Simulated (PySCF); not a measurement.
This PySCF input asks for the NMR shieldings of `InChI=1S/C6H7BF3NS/c8-6(9,10)12-7-11-4-2-1-3-5-11/h1-5H,7H2`; the geometry comes from GFN2-xTB.

```python
import basis_set_exchange as bse
import numpy as np
from pyscf import gto, dft
from pyscf.prop import nmr

atoms = """
F     3.825153    1.120054    0.891357
C     3.345990    0.094573    0.177190
F     4.398475   -0.519651   -0.368022
F     2.837889   -0.773848    1.081818
S     2.149664    0.578233   -1.072225
B     0.790602    1.362490    0.061414
N    -0.454590    0.411591    0.064044
C    -1.673542    0.944017    0.127483
C    -2.814493    0.169277    0.195533
C    -2.691787   -1.212508    0.197180
C    -1.418867   -1.757633    0.130653
C    -0.327418   -0.913258    0.063508
H     1.201446    1.413204    1.169660
H     0.480178    2.401416   -0.405636
H    -1.721558    2.021945    0.122346
H    -3.781669    0.643398    0.241135
H    -3.564252   -1.845304    0.246618
H    -1.267664   -2.824881    0.129197
H     0.676639   -1.303861   -0.000058
"""
names = dict.fromkeys(["F", "C", "S", "B", "N", "H"], "pcSseg-1")
basis = {el: gto.basis.parse(bse.get_basis(n, elements=[el], fmt="nwchem")) for el, n in names.items()}
mol = gto.M(atom=atoms, basis=basis, charge=0, verbose=0)
mf = dft.RKS(mol, xc="PBE0")
mf.grids.level = 2
mf.grids.alignment = dft.numint.BLKSIZE   # the property module wants whole blocks of grid points
mf.conv_tol = 1e-9
mf.kernel()

calc = nmr.RKS(mf)   # GIAO
C = mf.mo_coeff
Co = C[:, mf.mo_occ > 0]
resp = mf.gen_response(singlet=True, hermi=2)
def vind(x):   # induced exchange potential for any number of trial vectors
    d = np.einsum("pi,xij,qj->xpq", C, 2 * x.reshape(-1, C.shape[1], Co.shape[1]), Co, optimize=True)
    return np.einsum("xpq,pi,qj->xij", resp(d - d.transpose(0, 2, 1)), C, Co, optimize=True).ravel()
mo1, _ = nmr.rhf.solve_mo1(calc, with_cphf=vind)
sigma = calc.kernel(mo1)
for i, s in enumerate(sigma):   # ppm
    w = np.linalg.eigvalsh((s + s.T) / 2)
    print("%2d %-2s iso %8.1f  s11 %8.1f  s22 %8.1f  s33 %8.1f" % (i, mol.atom_pure_symbol(i), w.mean(), *w))
```

**Question.** What does it print?

**Answer.** 
```
 0 F  iso    216.8  s11    137.5  s22    186.2  s33    326.7
 1 C  iso     39.6  s11     22.8  s22     34.2  s33     62.0
 2 F  iso    230.9  s11    149.6  s22    215.6  s33    327.6
 3 F  iso    219.0  s11    138.2  s22    181.0  s33    337.9
 4 S  iso    437.1  s11    269.5  s22    369.1  s33    672.8
 5 B  iso    113.9  s11     93.7  s22    115.1  s33    132.9
 6 N  iso    -12.1  s11   -151.7  s22   -139.2  s33    254.6
 7 C  iso     34.5  s11    -65.2  s22     23.5  s33    145.1
 8 C  iso     56.4  s11    -53.7  s22     44.7  s33    178.1
 9 C  iso     39.7  s11    -75.1  s22     10.6  s33    183.7
10 C  iso     54.8  s11    -57.0  s22     43.1  s33    178.4
11 C  iso     31.0  s11    -68.1  s22      1.4  s33    159.7
12 H  iso     27.7  s11     23.0  s22     29.4  s33     30.5
13 H  iso     28.1  s11     21.9  s22     30.0  s33     32.5
14 H  iso     22.8  s11     17.7  s22     22.3  s33     28.4
15 H  iso     24.0  s11     20.7  s22     24.5  s33     26.9
16 H  iso     23.5  s11     20.5  s22     23.5  s33     26.4
17 H  iso     23.9  s11     20.4  s22     23.7  s33     27.4
18 H  iso     21.5  s11     15.2  s22     18.9  s33     30.4
```

These numbers come from an equivalent density-fitted implementation of the same equations, which agrees with the script to about 0.01 ppm for H and up to a few tenths of a ppm for heavy atoms, so last digits may differ.

Size and cost of the density-fitted run: 246 basis functions, 120 s wall time on 1 thread of an Arm Neoverse N1, shared host; peak memory 1.1 GiB.
